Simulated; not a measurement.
The plutonium ion Pu8+, configuration [Hg] 5f3 6p3 (the NIST ground configuration). Method: Dirac Kohn-Sham, PBE, spin-unpolarised, spherical densities, point nucleus; open shells are shared between the two j in proportion to 2j + 1; computed with a radial shooting solver on a logarithmic mesh with Libxc functionals.

Normalised radial functions P(r) = r R(r) (large component), r in bohr:

r,5d3/2,5f5/2
0.001703,0.0003,0.0000
0.002272,0.0005,0.0000
0.00303,0.0010,0.0000
0.004042,0.0019,0.0000
0.00539,0.0036,0.0000
0.00719,0.0071,0.0001
0.009666,0.0142,0.0002
0.01289,0.0277,0.0005
0.0172,0.0528,0.0013
0.02293,0.0974,0.0033
0.03059,0.1709,0.0085
0.0408,0.2784,0.0208
0.05485,0.4107,0.0490
0.07316,0.5076,0.1045
0.09758,0.4723,0.2013
0.1301,0.2035,0.3401
0.1736,-0.2727,0.4831
0.2315,-0.6822,0.5390
0.3088,-0.6180,0.3944
0.4151,0.0740,-0.0061
0.5537,0.9206,-0.5247
0.7385,1.3002,-0.9336
0.985,1.0343,-1.0376
1.314,0.5171,-0.8371
1.752,0.1574,-0.4908
2.356,0.0245,-0.1882
3.142,0.0018,-0.0437
4.191,0.0000,-0.0049

5d3/2: eigenvalue -220.34 eV, 2 radial nodes at r = 0.149, 0.405 bohr, <r> = 0.816 bohr, 90 % of the charge inside 1.18 bohr. 5f5/2: eigenvalue -105.40 eV, 1 radial node at r = 0.414 bohr, <r> = 1.10 bohr, 90 % of the charge inside 1.67 bohr.

The run behind this took 0.19 s (wall time) on one thread (processor not recorded).
